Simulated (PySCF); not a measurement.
Labels have come off several samples. The candidates:

A. `c1(Cl)pc(C)n(CC(F)(F)F)n1`
B. methyl acrylate (C=CC(=O)OC)
C. `InChI=1S/C7H13O2P/c1-7(2)10(8)5-3-9-4-6-10/h1,3-6H2,2H3`

Spectrum 1. 13C{1H} NMR (computed): δ 158.1 (C), 127.0 (CH2), 68.2 (CH2), 36.4 (CH2), 23.7 (CH3).

Spectrum 2. 13C{1H} NMR (computed): δ 173.2 (C), 140.6 (CH2), 136.2 (CH), 53.7 (CH3).

Spectrum 3. 13C{1H} NMR (computed): δ 184.1 (C), 177.0 (C), 132.4 (C), 56.0 (CH2), 16.6 (CH3).

[PySCF 2.14: shieldings: GIAO PBE0/pcSseg-1; geometry from GFN2-xTB; B3LYP/pcJ-1 coupling constants (spin–dipole term left out of most H,H and C,H couplings); isolated molecule; one conformer; no relativistic terms; equivalent nuclei averaged]

Shifts are taken against calculated references (same method and geometry level): 13C (σ = 186.93 ppm) vs TMS. Splittings of carbon signals by F and P are missing where no couplings were computed. Shifts are as computed. Against solution values, carbons near 30 ppm lie about +3 ppm off and those near 130 ppm about +5 ppm; carbons on Cl a further +6 ppm. Of 1211 compounds with measured shifts, 218 miss one by over three times the rms of a fit or turn the order of signals round; such compounds aren't used in these exercises. Carbons bonded to Cl come out too deshielded.

Match each spectrum to its structure.

Results:

1–C, 2–B, 3–A.

- Spectrum 1 (C): 5 13C signals; δC 158.1 is a fully substituted alkene carbon; δC 127.0 is a terminal =CH2 carbon.
- Spectrum 2 (B): 4 13C signals; δC 173.2 is an ester carbonyl carbon; δC 140.6 is a β carbon of a C=C–C=O unit.
- Spectrum 3 (A): 5 13C signals; δC 132.4 is a CF3 carbon; δC 56.0 is an sp3 CH2 bonded to N.

Wall time of the runs: B3LYP/pcJ-1 indirect spin-spin coupling (12 atoms), 22 s; PBE0/pcSseg-1 NMR shielding (3 runs, 12 to 23 atoms), 10 s to 2.6 min each. They ran on one thread (processor not recorded). This isn't a like-for-like benchmark.
